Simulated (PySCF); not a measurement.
Electron correlation in Ru⁺ (ruthenium, charge +1)

[Kr] 4d6 5p1, one real determinant (an excited configuration). Calculation: PySCF 2.14, in def2-QZVPPD with the def2 core potential (28 electrons); a scalar-relativistic core potential. Frozen: 4s2 4p6; 7 electrons correlated.

```json
{"level": "CCSD", "correlation energy (mhartree)": "-134.27"}
{"level": "(T)", "correlation energy (mhartree)": "-4.15"}
{"level": "CCSD(T)", "correlation energy (mhartree)": "-138.42"}
```

Diagnostics: T1 = 0.0092, D1 = 0.0335, largest double amplitude 0.060.

The real determinant used has ⟨L²⟩ near 8 against 12 for a pure F term, so it mixes terms.

Cost of the coupled-cluster step: roughly 30 core-seconds, for 7 correlated electrons.

The reference is one real determinant that mixes LS terms of this configuration.
